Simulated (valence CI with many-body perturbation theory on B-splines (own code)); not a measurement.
Cn X: calculated level list

Method: relativistic CI+MBPT: three valence electrons over a frozen Dirac-Fock core [Rn] 5f14, radial functions for each j: 7 s, 7 p, 8 d, 6 f, 4 g, 1 h, with the one-electron correlation potential Σ1 (screened to all orders), the two-electron term Σ2, the three-electron term Σ3, Breit, model QED; selected single and double excitations, second order for the rest, scaled by the run's own slope (own B-spline code, finite nucleus).

No measured spectrum was set against this ion. As an estimate, terms of the open shell hold to 2 to 4 % of their energy, and close levels can change places. Excitations out of the core, of the other parity, are not computed and may begin above about 38.9 eV (a cautious bound); beyond it only levels of the ground parity were kept, without lifetimes. The start configuration was taken from a lighter ion of the sequence.

Levels 1 to 45 of 52, with energies above the lowest level, (6d3/2^3) J=3/2. "Leading %" is the weight of the configuration and term that name the level; weights of strongly mixed levels are sums over their largest components and can fall short. In the jj column 3d3/2^4 stands for four electrons in 3d with j = 3/2. Lifetimes count E1, E2, E3, M1 and M2 decay at the calculated energies, and are blank where another channel may lead or the interval is too uncertain; long ones can be off by a factor of two.

| No. | Configuration | Term | J | E (cm⁻¹) | Leading % | Second component | Lifetime | Leading jj |
| --- | --- | --- | --- | --- | --- | --- | --- | --- |
| 1 | 6d³ | ⁴F | 3/2 | 0 | 53 | 34 % 6d³ ²D |  | 6d3/2^3 (95 %) |
| 2 | 6d³ | ⁴F | 5/2 | 31468 | 86 | 13 % 6d³ ²D | 1.21 ms | 6d3/2^2 6d5/2 (98 %) |
| 3 | 6d³ | ⁴P | 3/2 | 37290 | 39 | 30 % 6d³ ²P | 1.47 ms | 6d3/2^2 6d5/2 (96 %) |
| 4 | 6d³ | ²G | 7/2 | 40989 | 44 | 42 % 6d³ ⁴F | 63.6 ms | 6d3/2^2 6d5/2 (92 %) |
| 5 | 6d³ | ⁴P | 1/2 | 41788 | 57 | 42 % 6d³ ²P | 3.79 ms | 6d3/2^2 6d5/2 (99 %) |
| 6 | 6d³ | ²G | 9/2 | 42362 | 42 | 42 % 6d³ ²H | 47.7 s | 6d3/2^2 6d5/2 (98 %) |
| 7 | 6d³ | ⁴P | 5/2 | 61909 | 50 | 30 % 6d³ ²D | 4.97 ms | 6d3/2^2 6d5/2 (85 %) |
| 8 | 6d³ | ⁴F | 7/2 | 72349 | 57 | 40 % 6d³ ²G | 581 μs | 6d3/2 6d5/2^2 (95 %) |
| 9 | 6d³ | ⁴F | 9/2 | 76483 | 53 | 43 % 6d³ ²H | 1.02 ms | 6d3/2 6d5/2^2 (95 %) |
| 10 | 6d³ | ⁴P | 3/2 | 80340 | 42 | 38 % 6d³ ²D | 453 μs | 6d3/2 6d5/2^2 (98 %) |
| 11 | 6d³ | ²P | 1/2 | 81378 | 56 | 42 % 6d³ ⁴P | 758 μs | 6d3/2 6d5/2^2 (98 %) |
| 12 | 6d³ | ²H | 11/2 | 86169 | 100 |  | 2.28 ms | 6d3/2 6d5/2^2 (100 %) |
| 13 | 6d³ | ²D | 5/2 | 86242 | 43 | 26 % 6d³ ⁴P | 954 μs | 6d3/2 6d5/2^2 (85 %) |
| 14 | 6d³ | ²D | 5/2 | 91404 | 47 | 36 % 6d³ ²F | 1.42 ms | 6d3/2 6d5/2^2 (93 %) |
| 15 | 6d³ | ²F | 7/2 | 93700 | 82 | 15 % 6d³ ²G | 1.71 ms | 6d3/2 6d5/2^2 (96 %) |
| 16 | 6d³ | ²D | 3/2 | 108900 | 58 | 31 % 6d³ ²P | 653 μs | 6d3/2 6d5/2^2 (76 %) |
| 17 | 6d³ | ²G | 9/2 | 116490 | 53 | 31 % 6d³ ⁴F | 457 μs | 6d5/2^3 (96 %) |
| 18 | 6d³ | ²D | 3/2 | 129430 | 64 | 23 % 6d³ ²P | 443 μs | 6d5/2^3 (75 %) |
| 19 | 6d²7s | ⁴F | 3/2 | 136820 | 81 | 16 % 6d²7s ²D | 160 μs | 6d3/2^2 7s (95 %) |
| 20 | 6d³ | ²D | 5/2 | 139180 | 64 | 20 % 6d³ ²F | 298 μs | 6d5/2^3 (90 %) |
| 21 | 6d²7s | ⁴F | 5/2 | 143110 | 53 | 21 % 6d²7s ²F | 95.0 μs | 6d3/2^2 7s (91 %) |
| 22 | 6d²7s | ⁴P | 1/2 | 160460 | 69 | 21 % 6d²7s ²S | 71.7 μs | 6d3/2^2 7s (90 %) |
| 23 | 6d²7s | ⁴F | 7/2 | 174780 | 90 | 8 % 6d²7s ²F | 87.0 μs | 6d3/2 6d5/2 7s (97 %) |
| 24 | 6d²7s | ⁴F | 5/2 | 180030 | 43 | 20 % 6d²7s ²F | 77.6 μs | 6d3/2 6d5/2 7s (94 %) |
| 25 | 6d²7s | ⁴P | 3/2 | 185050 | 86 | 9 % 6d²7s ²D | 74.4 μs | 6d3/2 6d5/2 7s (99 %) |
| 26 | 6d²7s | ⁴F | 9/2 | 188320 | 50 | 49 % 6d²7s ²G | 78.5 μs | 6d3/2 6d5/2 7s (89 %) |
| 27 | 6d²7s | ²F | 5/2 | 189280 | 49 | 38 % 6d²7s ⁴P | 57.2 μs | 6d3/2 6d5/2 7s (97 %) |
| 28 | 6d²7s | ²D | 3/2 | 195550 | 40 | 37 % 6d²7s ²P | 61.9 μs | 6d3/2 6d5/2 7s (89 %) |
| 29 | 6d²7s | ²G | 7/2 | 195960 | 71 | 28 % 6d²7s ²F | 67.6 μs | 6d3/2 6d5/2 7s (98 %) |
| 30 | 6d²7s | ²P | 1/2 | 201500 | 76 | 18 % 6d²7s ⁴P | 53.5 μs | 6d3/2 6d5/2 7s (92 %) |
| 31 | 6d²7s | ⁴F | 9/2 | 220690 | 50 | 50 % 6d²7s ²G | 62.7 μs | 6d5/2^2 7s (89 %) |
| 32 | 6d²7s | ²D | 5/2 | 228460 | 52 | 39 % 6d²7s ⁴P | 55.9 μs | 6d5/2^2 7s (98 %) |
| 33 | 6d²7s | ²F | 7/2 | 231080 | 63 | 27 % 6d²7s ²G | 47.3 μs | 6d5/2^2 7s (96 %) |
| 34 | 6d²7s | ²P | 3/2 | 238200 | 58 | 32 % 6d²7s ²D | 47.6 μs | 6d5/2^2 7s (91 %) |
| 35 | 6d²7p | ⁴G° | 5/2 | 246130 | 53 | 36 % 6d²7p ²F° | 226 ps | 6d3/2^2 7p1/2 (98 %) |
| 36 | 6d²7s | ²S | 1/2 | 255500 | 74 | 12 % 6d²7s ²P | 45.1 μs | 6d5/2^2 7s (96 %) |
| 37 | 6d²7p | ²D° | 3/2 | 256430 | 41 | 36 % 6d²7p ⁴F° | 59.0 ps | 6d3/2^2 7p1/2 (97 %) |
| 38 | 6d²7p | ⁴D° | 1/2 | 270890 | 43 | 38 % 6d²7p ²P° | 69.6 ps | 6d3/2^2 7p1/2 (96 %) |
| 39 | 6d²7p | ⁴G° | 7/2 | 288600 | 57 | 15 % 6d²7p ²G° | 109 ps | 6d3/2 6d5/2 7p1/2 (99 %) |
| 40 | 6d²7p | ⁴F° | 5/2 | 289530 | 36 | 20 % 6d²7p ⁴D° | 77.8 ps | 6d3/2 6d5/2 7p1/2 (99 %) |
| 41 | 6d²7p | ⁴D° | 3/2 | 296550 | 29 | 16 % 6d²7p ⁴P° | 79.9 ps | 6d3/2 6d5/2 7p1/2 (97 %) |
| 42 | 6d²7p | ⁴P° | 1/2 | 298870 | 45 | 28 % 6d²7p ⁴D° | 74.4 ps | 6d3/2 6d5/2 7p1/2 (99 %) |
| 43 | 6d7s² | ²D | 3/2 | 299830 | 97 |  | 281 ns | 6d3/2 7s^2 (97 %) |
| 44 | 6d²7p | ²H° | 9/2 | 300970 | 43 | 35 % 6d²7p ²G° | 91.5 ps | 6d3/2 6d5/2 7p1/2 (95 %) |
| 45 | 6d²7p | ²D° | 5/2 | 301770 | 27 | 19 % 6d²7p ²F° | 54.1 ps | 6d3/2 6d5/2 7p1/2 (97 %) |

The ionisation energy to 6d² ³F2 of the next ion comes out as 136.36 eV. All 52 levels together are meant to be complete up to 313580 cm⁻¹.

Timing: the calculation behind this took 1.9 min of wall time on one thread of Intel Xeon at 2.3 GHz. The host was shared with other jobs.
